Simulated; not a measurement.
Results of a calculation; reference values are marked as such.
Species: Er+. Configuration: [Xe] 4f11 6s2 (not the ground configuration). Code: a radial shooting solver on a logarithmic mesh with Libxc functionals. Model: scalar-relativistic Kohn-Sham, PBE, spin-polarised, spherical densities, finite nucleus; open shells are filled with parallel spins first (spin-orbit coupling, left out, can overturn this in heavy ions); Fermi nuclear charge, rms radius 5.2516 fm.

Unscreened Slater integrals over Kohn-Sham orbitals (cm^-1). They are taken over the spin-up orbitals.

| integral | value |
|---|---|
| F0(6s,6s) | 58709 |
| F0(6s,4f) | 76488 |
| G3(6s,4f) | 2664.3 |
| F0(6s,5p) | 72737 |
| G1(6s,5p) | 5752.6 |
| F0(4f,4f) | 268150 |
| F2(4f,4f) | 125960 |
| F4(4f,4f) | 78742 |
| F6(4f,4f) | 56569 |
| F0(4f,5p) | 165370 |
| F2(4f,5p) | 55689 |
| G2(4f,5p) | 28625 |
| G4(4f,5p) | 22083 |
| F0(5p,5p) | 137130 |
| F2(5p,5p) | 73737 |

Derived for the open shells (J is the average intra-shell exchange parameter used in DFT+U). 4f: F4/F2 = 0.625, F6/F2 = 0.449, J = (286 F2 + 195 F4 + 250 F6)/6435 = 10180 cm^-1.

Time and hardware: the calculation behind this took 0.31 s on one thread (processor not recorded).
